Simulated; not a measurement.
Harmonic frequencies (cm⁻¹) at PBE0-D4/def2-TZVP from the program: 62, 88, 209, 231, 473, 519, 600, 747, 861, 881, 965, 1028, 1052, 1102, 1219, 1257, 1312, 1328, 1403, 1412, 1435, 1462, 1493, 1498, 2555, 3000, 3011, 3023, 3044, 3086, 3112, 3113, 3134.

Each molecule was computed in one conformer, which needn't be the lowest.

(1) Which molecule is it?
A. `BC(C)C`
B. `CCB(N)N`
C. `CB(C)C`
D. `CBCC`

Results:

(1) D.

Wall-clock times of runs on species here: PBE0-D4/def2-TZVP vibrational analysis (4 runs), 69 s to 5.3 min each. They ran on 2 to 4 threads of Intel Xeon 6975P-C (where recorded). Some shared hosts; development build.
